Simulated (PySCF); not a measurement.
Someone meant to run MP2/STO-3G in PySCF on F5OSi2, doublet, geometry from GFN2-xTB.

Input for PySCF:
```python
from pyscf import gto, scf, mp

mol = gto.Mole()
mol.atom = '''
F 
Si 1 1.595704
F  2 1.595464 1 101.981961
O  2 1.607873 3 108.384158 1 114.787256
Si 4 1.590386 2 150.487029 3 -64.288751
F  5 1.572631 4 113.317967 2 27.556799
F  5 1.572785 6 107.964699 4 122.195043
F  5 1.571716 6 108.508154 7 118.102500
'''
mol.basis = 'stto-3g'
mol.charge = 0
mol.spin = 1
mol.verbose = 4
mol.build()

mf = scf.UHF(mol)
mf.kernel()

pt = mp.MP2(mf)
pt.kernel()
print('E(MP2) = %.10f' % pt.e_tot)
```

The log (banner, timings and long lists left out):

```
Traceback (most recent call last):
  File "site-packages/pyscf/gto/basis/__init__.py", line 695, in load
  File "site-packages/basis_set_exchange/api.py", line 213, in get_basis
  File "site-packages/basis_set_exchange/api.py", line 84, in _get_basis_metadata
KeyError: 'Basis set stto-3g does not exist'

During handling of the above exception, another exception occurred:

Traceback (most recent call last):
  File "input.py", line 18, in <module>
  File "site-packages/pyscf/gto/mole.py", line 2563, in build
  File "site-packages/pyscf/gto/mole.py", line 458, in format_basis
  File "site-packages/pyscf/gto/mole.py", line 493, in converter
  File "site-packages/pyscf/gto/mole.py", line 486, in load
  File "site-packages/pyscf/gto/basis/__init__.py", line 698, in load
pyscf.lib.exceptions.BasisNotFoundError: stto-3g
```

Task: What went wrong, and how is it mended?

Result: The basis name is misspelt as stto-3g. The program stops before any SCF cycle: `pyscf.lib.exceptions.BasisNotFoundError: stto-3g`. Mend: type STO-3G.
```diff
 '''
-mol.basis = 'stto-3g'
+mol.basis = 'sto-3g'
 mol.charge = 0
```
The mended run converges to -1135.54400 Eh.
